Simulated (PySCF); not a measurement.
## Structure revision by computed shifts

A compound C4H9NSi gives the data below (simulated from a calculation) and was assigned the structure `[SiH3]/N=C/C1CC1`.

¹³C{¹H} NMR (computed): δ 170.1 (CH2), 3.6 (CH2, 2C), -4.3 (CH).

¹H NMR (600 MHz, computed): δ 8.76 (m, 1H), 8.67 (m, 1H), 4.83 (d, 2H), 0.70 (m, 2H), 0.19 (m, 2H), 0.08 (m, 1H).

Computed data (PySCF 2.14): PBE0/pcSseg-1 with gauge-including orbitals, coordinates at the GFN2-xTB level. One averaged value for each set of equivalent atoms, non-relativistic Hamiltonian, a single conformation, no solvent model.

References, each an isolated molecule treated in the same way: ¹H and ¹³C against TMS.

(1) Compare with the shifts computed for the proposed structure, pairing carbons in order of shift.

(2) Which isomer fits?

Results:

(1) Atom-mapped SMILES (the numbers label the heavy atoms): `[SiH3:1]/[N:2]=[CH:3]/[CH:4]1[CH2:5][CH2:6]1` (H(Xn): hydrogen on atom n).

| atom | computed for proposal | given list | difference |
| --- | --- | --- | --- |
| C3 | 183.4 | 170.1 | +13.3 |
| C4 | 26.4 | 3.6 | +22.8 |
| C5 | 8.0 | 3.6 | +4.4 |
| C6 | 8.0 | -4.3 | +12.3 |

The rms difference is 14.7 ppm and the largest +22.8 ppm at C4 (three-membered-ring carbon). The carbon types in order of shift don't match either: CH, CH, CH2, CH2 for the proposal against CH2, CH2, CH2, CH in the data. The proposal doesn't fit.

(2) SMILES C=N[SiH2]C1CC1.

Carbon types of the structure: 1 × CH, 3 × CH2, leaving 2 H on heteroatoms. δC 170.1: C=N carbon. δC 3.6, -4.3: three-membered-ring carbon; carbons of three-membered rings are unusually shielded. δH 8.76, 8.67: hydrogen on a C=N carbon. δH 0.70, 0.19, 0.08: hydrogen on a three-membered-ring carbon; cyclopropane-type protons are shielded by the ring.

Other isomers checked: C#C[Si](C)(C)N (rms 57.8 ppm); C#C[C@@H](C)N[SiH3] (rms 59.5 ppm).

The shifts were computed for this structure.

Shifts are as computed. Against solution values, carbons near 30 ppm lie about +3 ppm off and those near 130 ppm about +5 ppm. Of 1211 compounds with measured shifts, 218 miss one by over three times the rms of a fit or turn the order of signals round; such compounds aren't used in these exercises. Multiplicities follow the n + 1 count of equivalent neighbours, as no J values were calculated; m marks all less simple cases, F and P coupling included.

Run times: 4 timed runs behind this (PBE0/pcSseg-1 NMR shielding; inputs of 15 atoms) took 15 to 51 s of wall time each, on one thread of various Arm Neoverse and Intel Xeon processors (where recorded). Some hosts were shared with other jobs.
